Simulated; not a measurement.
Reaction (ligand exchange at the Si–C bond): `[SiH3][C]1=[CH][GeH2]1` + `NC=O` → `O=CN[SiH3]` + `[CH]1=[CH][GeH2]1`

Program: an electronic-structure code. Geometries: PBE0-D4/def2-TZVP. ΔE: electronic, gas phase. CBS: MP2 limit from def2 TZ/QZ plus the TZ coupled-cluster correction, frozen cores. This one scheme is used for every species. Functionals use def2-TZVPP. B3LYP here is the variant with VWN-RPA as its local correlation; programs differ in this. For Ge outer-core shells are correlated without core-valence functions, which leaves a few kJ/mol of doubt a bond. Scalar relativity is left out up to krypton. One conformer a species, not always the lowest.

CCSD(T)/CBS gives -27.3 kJ/mol.

Another level gave -28.6 kJ/mol. Which?
A. B3LYP/def2-TZVPP
B. CCSD(T)/def2-TZVPP
C. HF/def2-TZVPP
D. PBE0-D4/def2-TZVPP

B. CCSD(T)/def2-TZVPP -28.6, PBE0-D4 -19.6, HF/def2-TZVPP -33.2, B3LYP -23.7 kJ/mol.

Largest T1 diagnostic among the species: 0.016.

In def2-TZVPP, CCSD(T) changes the Hartree–Fock value by +4.6 kJ/mol (the triples alone add +1.2 kJ/mol) and MP2 changes it by +7.1 kJ/mol. From PBE to PBE0 (25 % exact exchange), in def2-TZVPP and without D4, ΔE moves by −3.1 kJ/mol.

CCSD(T)/CBS has its own doubt, a few kJ/mol and more with outer-core shells, so smaller differences from it don't rank the levels.

Wall times of runs on species here (6 to 10 atoms): PBE0-D4/def2-TZVPP single point (4 runs), 0.3 to 2.9 s each; PBE0-D4/def2-TZVP vibrational analysis (3 runs), 7 s to 1.8 min each. They ran on 2 to 4 threads of various AMD EPYC, Arm Neoverse and Intel Xeon processors. The hosts were shared, so the times are rough. The program was a development build.
